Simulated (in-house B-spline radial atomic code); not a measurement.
# Db⁹⁶⁺: [He] 2s2 2p5

Computed with an all-electron radial atomic-structure program (B-spline basis): Dirac-Hartree-Fock, average of configuration, Fermi nucleus of rms radius 5.95995 fm.

Z_r = [3n² - l(l+1)]/(2<r>); Z_e = n√(-2ε); the last column is Slater's effective charge. Values are occupation-weighted means over j. An effective charge above Z reflects the relativistic contraction of the inner shells.

```json
{"shell": "1s", "electrons": "2", "ε (eV)": "-173900", "<r> (bohr)": "0.01104", "Z_r": "135.86", "Z_e": "113.05", "Slater": "104.70"}
{"shell": "2s", "electrons": "2", "ε (eV)": "-43013", "<r> (bohr)": "0.04474", "Z_r": "134.10", "Z_e": "112.45", "Slater": "101.20"}
{"shell": "2p", "electrons": "5", "ε (eV)": "-37014", "<r> (bohr)": "0.04305", "Z_r": "116.15", "Z_e": "104.32", "Slater": "101.20"}
```

The least bound orbital is 2p3/2 at -34390 eV, and it is also the most diffuse (<r> = 0.04691 bohr).

Spin-orbit splittings of the orbital energies (j = l + 1/2 above j = l - 1/2 when positive): 2p 7873 eV.

For the 1s electron the small component carries 17.5 % of the norm, the zero-frequency Breit interaction raises the level by 731.1 eV, self-energy by 617.6 eV, and vacuum polarisation lowers it by 191.4 eV.

The density falls to 0.001 bohr⁻³ at 0.2214 bohr; Σ<r²> = 0.01684 bohr² gives, by the non-relativistic formula and without the paramagnetism of open shells, a Langevin diamagnetic susceptibility of -0.01334×10⁻⁶ cm³/mol.

Time and hardware: a run of the calculation behind this took 0.41 s of wall time on one thread (processor not recorded).
